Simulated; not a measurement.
Neutral nitrogen, 7 electrons, occupied as [He] 2p3 3d2 (not the ground configuration). Method: scalar-relativistic Kohn-Sham, exchange-only r2SCAN, spin-polarised, spherical densities, finite nucleus; open shells are filled with parallel spins first; meta-GGA in the generalised Kohn-Sham scheme; Fermi nuclear charge, rms radius 2.5582 fm; computed with a radial shooting solver on a logarithmic mesh with Libxc functionals.

Normalised radial functions P(r) = r R(r), r in bohr:

| r | 2p up |
|---|---|
| 0.01996 | 0.0048 |
| 0.0293 | 0.0099 |
| 0.04302 | 0.0204 |
| 0.06266 | 0.0405 |
| 0.09199 | 0.0791 |
| 0.1351 | 0.1483 |
| 0.1983 | 0.2629 |
| 0.2911 | 0.4308 |
| 0.4274 | 0.6414 |
| 0.6275 | 0.8359 |
| 0.9212 | 0.9019 |
| 1.353 | 0.7451 |
| 1.986 | 0.4227 |
| 2.915 | 0.1442 |
| 4.246 | 0.0261 |
| 6.234 | 0.0019 |
| 9.152 | 0.0000 |
| 13.44 | 0.0000 |
| 19.73 | 0.0000 |

2p up: eigenvalue -28.861 eV, 0 radial nodes, <r> = 1.14 bohr, 90 % of the charge inside 1.88 bohr.

Timing: the calculation behind this needed 0.11 s (wall time) on one thread (processor not recorded).
